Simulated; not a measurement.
The same path of CH$_{3}$AsO$_{2}$ (7 atoms, charge 0, multiplicity 1) was run twice with different band settings. The coordinate that changes most is the dihedral H6–As3–O4–H7.

Method: RKS PBE/def2-SVP.

Relaxed end points:

```xyz
7
Properties=species:S:1:pos:R:3
O -1.325 0.190 -1.348
C -0.933 0.730 -0.343
As 0.851 0.302 0.534
O 1.039 -1.372 -0.154
H -1.514 1.565 0.169
H 0.107 -0.137 1.815
H 1.836 -1.346 -0.718
```

```xyz
7
Properties=species:S:1:pos:R:3
O -0.897 0.052 -1.279
C -0.655 0.725 -0.296
As 0.996 0.267 0.796
O 1.345 -1.161 -0.243
H -1.313 1.590 0.008
H 0.004 -0.342 1.846
H 0.581 -1.199 -0.877
```

Common settings: movable images 7; climbing image yes; spring 5.0 eV/Å²; optimiser quadratic models (default); start path IDPP; force threshold 0.05 eV/Å; iteration limit 60.

| run | end points |
| --- | --- |
| 1 | relaxed |
| 2 | as typed, not relaxed |

**Question.** What does each run give, and how far can it be trusted?

**Answer.** Run 1: converged after 7 iterations, highest image 0.012 eV above the first end. A vibrational analysis at the climbing image gives one clearly imaginary mode, 224i cm⁻¹: a first-order saddle point.
Run 2: not converged after 60 iterations, highest image 0.132 eV above the first end. The band didn't meet its force threshold, so its energies are provisional: the largest band force was still 1.04 eV/Å, and over the last iterations the top stayed at 0.13 eV. The end points aren't both relaxed to the band's threshold either. Inner images lie below an end point, which means an intermediate or an end that isn't the lowest structure nearby.

Run times: 5 timed runs behind this (1 unconverged or failed) lasted 23 s to 11 min of wall time each (median 43 s), on one thread of Intel Xeon Platinum 8488C (Sapphire Rapids). Of these: PBE/def2-SVP relaxation (2 runs, 7 atoms), 23 to 31 s each; PBE/def2-SVP vibrational analysis, 43 s; PBE/def2-SVP path search (7 atoms), 86 s. The times give a sense of scale, and aren't a controlled comparison. The hosts were shared, so the times are rough. The program was a development build.
